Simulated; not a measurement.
Species: the cerium ion Ce4+. Configuration: [Kr] 4d10 5s2 5p5 6p1 (not the ground configuration).

Calculated with a radial shooting solver on a logarithmic mesh with Libxc functionals: scalar-relativistic Kohn-Sham, r2SCAN, spin-unpolarised, spherical densities, finite nucleus; meta-GGA in the generalised Kohn-Sham scheme; Fermi nuclear charge, rms radius 4.8771 fm.

Energy parts (eV):
part                      energy
total                 -241011.18
kinetic                255454.15
electron-nucleus      -581047.64
Hartree                 90240.42
exchange-correlation    -5658.11

Orbitals (lengths in bohr, moments of r in powers of bohr):
orbital  occ.  eigenvalue (eV)   <1/r>      <r>
1s          2        -40384.83   63.33  0.02458
2s          2        -6529.547   14.61   0.1052
2p          6        -5850.008   13.83  0.09238
3s          2        -1455.344   5.316   0.2781
3p          6        -1237.995   5.027   0.2763
3d         10        -929.4798   4.759   0.2536
4s          2        -338.4290   2.214   0.6354
4p          6        -266.7309   2.047   0.6714
4d         10        -163.0535   1.795   0.7360
5s          2         -85.3666  0.9160    1.447
5p          5         -65.5908  0.8133    1.612
6p          1         -25.8769  0.3628    3.513

The highest occupied level is 6p at -25.877 eV. The density falls to 0.001 e/bohr^3 at r = 4.41 bohr. The electron density at the nucleus is 3.976e+05 e/bohr^3 (large components only).

Timing: the run behind this took 0.11 s of wall time on one thread (processor not recorded).
